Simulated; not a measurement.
These are the eigenvalues of the occupied orbitals of an atom or ion with whole-number occupations (eV). All-electron calculation, Dirac Kohn-Sham, BLYP, spin-unpolarised, spherical densities, point nucleus. Program: a radial shooting solver on a logarithmic mesh with Libxc functionals.

orbital  eigenvalue
1s1/2     -153967.9
2s1/2     -30165.29
2p1/2     -29166.69
2p3/2     -22319.28
3s1/2     -7957.159
3p1/2     -7508.700
3p3/2     -5884.532
3d3/2     -5218.054
3d5/2     -4914.616
4s1/2     -2234.594
4p1/2     -2027.195
4p3/2     -1580.224
4d3/2     -1264.829
4d5/2     -1187.199
4f5/2     -771.7572
4f7/2     -749.8019
5s1/2     -606.2095
5p1/2     -519.3436
5p3/2     -399.5269
5d3/2     -274.8693
5d5/2     -257.0854
6s1/2     -167.9125
6p1/2     -139.0309
5f5/2     -115.4503
6p3/2     -114.8844
5f7/2     -112.2646

Which element is it, and in what charge state? The configuration may be excited. Open shells, if any, fill j = l - 1/2 first.

Answer. Z = 103, lawrencium, charge +7: Lr7+ in [Rn] 5f10. The list shows which subshells hold electrons but not how many an open one holds; the 1s level, -5658.2 hartree, gives Z - s = 106.4 by -(Z - s)^2/2, which with screening and relativity narrows Z to a few neighbours, and the depths of the outer levels then fix element, charge and occupations together.

The run behind this took 0.28 s of wall time on one thread (processor not recorded).
